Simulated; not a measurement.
Polarisabilities and homonuclear dispersion coefficients (atomic units). Level of theory: scalar-relativistic Kohn-Sham, LDA (Slater exchange, VWN5 correlation), spin-unpolarised, spherical densities, finite nucleus; Fermi nuclear charge, rms radius of each element as measured or else 0.836 A^(1/3) + 0.57 fm (a radial shooting solver on a logarithmic mesh with Libxc functionals). Response by self-consistent Sternheimer equations with the Hartree and adiabatic LDA kernel, the relativistic mass of each level held fixed and spin-orbit coupling left out. For heavy and open-shell atoms this level of theory can miss by tens of per cent. "Uncoupled" leaves out the induced potential. Quadrupole and octupole values are given only where no p, d or f shell is open.

species	configuration	alpha1 (bohr^3)	alpha1, uncoupled	alpha2 (bohr^5)	alpha3 (bohr^7)	C6	C8	recommended alpha1
N	[He] 2s2 2p3	9.034	11.32	-	-	31.78	-	7.4 +/- 0.2
C+	[He] 2s2 2p1	6.027	10.01	-	-	14.59	-	-
Np+	[Rn] 5f4 6d1 7s1	66.94	115.9	-	-	-	-	-
Tb	[Xe] 4f9 6s2	151.1	293.2	-	-	2242	-	170 +/- 20
Am	[Rn] 5f7 7s2	132.4	285.9	-	-	-	-	131 +/- 25
Mg+	[Ne] 3s1	29.56	36.87	172.8	1922	120.4	4465	-
Pt	[Xe] 4f14 5d9 6s1	38.14	72.98	-	-	367.8	-	48 +/- 4

Recommended values: Schwerdtfeger and Nagle, table of static dipole polarisabilities (2023 update), measured or computed.

Beside tabulated values, note that spin-unpolarised runs miss the spin-polarisation part of the exchange energy of open shells.

Timing: 7 timed runs behind this took 0.17 to 1.5 s of wall time each (median 0.95 s), on one thread (processor not recorded).
